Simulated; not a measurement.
Single points on (Cl2Ga-mu-NMe2)2 (C4H12Cl4Ga2N2).

```yaml
crystal:
  periodic: [false, false, false]
  atoms:
    - {symbol: Ga, position_ang: [0.269246, -0.046765, -1.394420]}
    - {symbol: Cl, position_ang: [-0.968768, -1.216928, -2.724791]}
    - {symbol: Cl, position_ang: [1.928164, 1.050093, -2.241150]}
    - {symbol: N, position_ang: [-0.841021, 1.116583, -0.199952]}
    - {symbol: C, position_ang: [-0.393630, 2.525254, -0.157378]}
    - {symbol: C, position_ang: [-2.291075, 1.048136, -0.480892]}
    - {symbol: Ga, position_ang: [-0.275275, 0.042041, 1.393396]}
    - {symbol: Cl, position_ang: [0.956558, 1.208634, 2.732693]}
    - {symbol: Cl, position_ang: [-1.937089, -1.058350, 2.229666]}
    - {symbol: N, position_ang: [0.840036, -1.117353, 0.199786]}
    - {symbol: C, position_ang: [0.400438, -2.528503, 0.158786]}
    - {symbol: C, position_ang: [2.289755, -1.040594, 0.480413]}
    - {symbol: H, position_ang: [-0.931872, 3.072734, 0.634278]}
    - {symbol: H, position_ang: [0.682889, 2.581836, 0.051592]}
    - {symbol: H, position_ang: [-0.587384, 3.016573, -1.125476]}
    - {symbol: H, position_ang: [-2.857520, 1.572466, 0.306753]}
    - {symbol: H, position_ang: [-2.513884, 1.518516, -1.453147]}
    - {symbol: H, position_ang: [-2.628324, 0.003710, -0.514735]}
    - {symbol: H, position_ang: [0.940724, -3.073598, -0.633127]}
    - {symbol: H, position_ang: [0.598378, -3.018002, 1.126974]}
    - {symbol: H, position_ang: [-0.676026, -2.591077, -0.048616]}
    - {symbol: H, position_ang: [2.621621, 0.005659, 0.511788]}
    - {symbol: H, position_ang: [2.515228, -1.507438, 1.453742]}
    - {symbol: H, position_ang: [2.858852, -1.563615, -0.306182]}
basis:
  gaussian: {orbitals: def2-SVP, initial_orbitals: start.molden}
hamiltonian: {xc: {text: "exchange = 0.50*pbe_x + 0.50*exact_x\ncorrelation = pbe_c"}}
scf: {omitted_lower_state_checks: [starts]}
output: {orbitals: {seedname: orbitals}}
```

The file start.molden holds the orbitals of an earlier run on this structure, at another level or in another basis.

```sh
$ dft run in.yaml --threads 2 --pin off --events-out ev --progress --plain --max-ram 32768MiB --backend cuda --devices 0, --max-vram 18GiB
```

Output, abridged:

```
Functional definition: unnamed
2770 factors; integrals over basis functions are off by at most 1.5e-3 eV
mean field evaluation 1: about -162113.5141 eV, gradient 1.7e1 eV
mean field evaluation 2: about -162114.0343 eV, gradient 4.3e-1 eV
mean field evaluation 4: about -162114.8827 eV, gradient 9.7e-3 eV
mean field evaluation 8: about -162114.8828 eV, gradient 1.8e-5 eV
mean field -162114.88283094 eV, -5957.6120586227 hartree, gradient 1.8e-5 eV, S^2 0.000000; 0 other end points of the search recorded, 0 dependent functions left out
reference -162114.88285709 eV, -5957.6120595836 hartree; 90, 90 occupied and 190, 190 virtual orbitals, 2770 factors
Total energy: -162114.88285709 eV, -5957.6120595836 hartree
Checks for a lower state left out: starts
```

Hardware: 2 threads of AMD EPYC 7R13 on a shared host and a share (18 GiB) of an NVIDIA H100 80GB HBM3. Wall time 16 s, peak host memory 0.95 GiB.

First input, but with `hamiltonian: {xc: {text: "exchange = 0.95*pbe_x + 0.05*exact_x\ncorrelation = pbe_c"}}` (abridged; 6.5 s):

```
Functional definition: unnamed
mean field -162100.31715337 eV, -5957.0767798452 hartree, gradient 2.5e-5 eV, S^2 0.000000
Total energy: -162100.31720039 eV, -5957.0767815730 hartree
Checks for a lower state left out: starts
```

As the first input, with `gaussian: {orbitals: def2-TZVP, fitting: {mean_field: def2-universal-jkfit}, initial_orbitals: start.molden}`, `hamiltonian: {xc: hse06, dispersion: d4}` (abridged; 9.5 s):

```
Functional definition: HSE06
mean field -162143.54714038 eV, -5958.6654525653 hartree, gradient 2.1e-5 eV, S^2 0.000000
Total energy: -162144.52103559 eV, -5958.7012425541 hartree
Checks for a lower state left out: starts
```

First input, but with `hamiltonian: {xc: {text: "exchange = 0.85*pbe_x + 0.15*exact_x\ncorrelation = pbe_c"}}` (abridged; 8.5 s):

```
Functional definition: unnamed
mean field -162103.41325637 eV, -5957.1905595318 hartree, gradient 2.1e-5 eV, S^2 0.000000
Total energy: -162103.41329911 eV, -5957.1905611024 hartree
Checks for a lower state left out: starts
```

As the first input, with `gaussian: {orbitals: 6-31G}`, `hamiltonian: {xc: {name: B3LYP}, dispersion: d4}` (abridged; 12 s):

```
Functional definition: B3LYP
mean field evaluation 16: about -162160.2476 eV, gradient 1.7e-4 eV
mean field -162160.24763195 eV, -5959.2791843105 hartree, gradient 5.1e-5 eV, S^2 0.000000
Total energy: -162162.11353956 eV, -5959.3477551506 hartree
Checks for a lower state left out: starts
```

Geometry: r2SCAN-D4/def2-SVP.

The 6-31G sets use Cartesian d functions. B3LYP takes the VWN-RPA correlation. HSE06 is defined as in plane-wave codes, on full-range PBE exchange. Single mean-field runs in def2-TZVP are fitted with def2-universal-jkfit.
